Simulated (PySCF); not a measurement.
Isomers of C5H13O2P.

All values: PBE0/pcSseg-1 (PySCF) at PBE0-D3(BJ)/def2-SVP geometries, gas phase, one conformer each.

Task: Rank by HOMO–LUMO gap, lowest first.
A. `[CH3:1][O:2][CH2:3][CH2:4][PH:5][CH2:6][O:7][CH3:8]` with C1–O2–C3–C4 -175°, O2–C3–C4–P5 61°, C3–C4–P5–C6 -91°, C4–P5–C6–O7 173°, P5–C6–O7–C8 68°
B. `[CH3:1][CH2:2][P@:3]([CH3:4])(=[O:5])[CH2:6][O:7][CH3:8]` with C1–C2–P3–C4 175°, C2–P3–C6–O7 -54°, P3–C6–O7–C8 -179°
C. `[CH3:1][CH2:2][P@H:3](=[O:4])[CH2:5][CH2:6][CH2:7][OH:8]` with C1–C2–P3–O4 56°, C2–P3–C5–C6 -170°, P3–C5–C6–C7 -48°, C5–C6–C7–O8 -43°, C6–C7–O8–H 86°

Result: A (7.37 eV), C (7.97 eV), B (8.35 eV).

Task: Rank by HOMO energy, lowest first.
A. `[CH3:1][CH2:2][P@:3]([CH3:4])(=[O:5])[CH2:6][O:7][CH3:8]` with C1–C2–P3–C4 175°, C2–P3–C6–O7 -54°, P3–C6–O7–C8 -179°
B. `[CH3:1][CH2:2][P@H:3](=[O:4])[CH2:5][CH2:6][CH2:7][OH:8]` with C1–C2–P3–O4 56°, C2–P3–C5–C6 -170°, P3–C5–C6–C7 -48°, C5–C6–C7–O8 -43°, C6–C7–O8–H 86°
C. `[CH3:1][O:2][CH2:3][CH2:4][PH:5][CH2:6][O:7][CH3:8]` with C1–O2–C3–C4 -175°, O2–C3–C4–P5 61°, C3–C4–P5–C6 -91°, C4–P5–C6–O7 173°, P5–C6–O7–C8 68°

Result: A (-7.34 eV), B (-7.18 eV), C (-6.57 eV).

Task: Rank by dipole moment, highest first.
A. `[CH3:1][CH2:2][P@H:3](=[O:4])[CH2:5][CH2:6][CH2:7][OH:8]` with C1–C2–P3–O4 56°, C2–P3–C5–C6 -170°, P3–C5–C6–C7 -48°, C5–C6–C7–O8 -43°, C6–C7–O8–H 86°
B. `[CH3:1][O:2][CH2:3][CH2:4][PH:5][CH2:6][O:7][CH3:8]` with C1–O2–C3–C4 -175°, O2–C3–C4–P5 61°, C3–C4–P5–C6 -91°, C4–P5–C6–O7 173°, P5–C6–O7–C8 68°
C. `[CH3:1][CH2:2][P@:3]([CH3:4])(=[O:5])[CH2:6][O:7][CH3:8]` with C1–C2–P3–C4 175°, C2–P3–C6–O7 -54°, P3–C6–O7–C8 -179°
D. `[CH3:1][CH2:2][CH2:3][P@@:4]([CH3:5])(=[O:6])[CH2:7][OH:8]` with C1–C2–C3–P4 -173°, C2–C3–P4–C5 -80°, C3–P4–C7–O8 -83°, P4–C7–O8–H -35°

Result: A (5.21 D), D (4.34 D), C (4.11 D), B (2.13 D).

All values together:

| SMILES | μ (D) | HOMO (eV) | LUMO (eV) | lowest IAO charge (e) | highest IAO charge (e) | lowest Hirshfeld charge (e) | highest Hirshfeld charge (e) |
| --- | --- | --- | --- | --- | --- | --- | --- |
| CC[P@](C)(=O)COC | 4.11 | -7.34 | 1.01 | -0.929 (O) | +1.525 (P) | -0.419 (O) | +0.428 (P) |
| CC[P@H](=O)CCCO | 5.21 | -7.18 | 0.79 | -0.907 (O) | +1.374 (P) | -0.359 (O) | +0.425 (P) |
| COCCPCOC | 2.13 | -6.57 | 0.80 | -0.429 (C) | +0.293 (P) | -0.146 (O) | +0.090 (P) |
| CCC[P@@](C)(=O)CO | 4.34 | -7.41 | 0.83 | -0.931 (O) | +1.486 (P) | -0.401 (O) | +0.430 (P) |

Conformers: `[CH3:1][CH2:2][P@:3]([CH3:4])(=[O:5])[CH2:6][O:7][CH3:8]` with C1–C2–P3–C4 175°, C2–P3–C6–O7 -54°, P3–C6–O7–C8 -179°; `[CH3:1][CH2:2][P@H:3](=[O:4])[CH2:5][CH2:6][CH2:7][OH:8]` with C1–C2–P3–O4 56°, C2–P3–C5–C6 -170°, P3–C5–C6–C7 -48°, C5–C6–C7–O8 -43°, C6–C7–O8–H 86°; `[CH3:1][O:2][CH2:3][CH2:4][PH:5][CH2:6][O:7][CH3:8]` with C1–O2–C3–C4 -175°, O2–C3–C4–P5 61°, C3–C4–P5–C6 -91°, C4–P5–C6–O7 173°, P5–C6–O7–C8 68°; `[CH3:1][CH2:2][CH2:3][P@@:4]([CH3:5])(=[O:6])[CH2:7][OH:8]` with C1–C2–C3–P4 -173°, C2–C3–P4–C5 -80°, C3–P4–C7–O8 -83°, P4–C7–O8–H -35°.

Timing: 4 timed runs behind this (PBE0/pcSseg-1 NMR shielding; inputs of 21 atoms) needed 36 to 87 s of wall time each, on one thread of various Arm Neoverse and Intel Xeon processors. The hosts were shared with other jobs, which can slow a run.
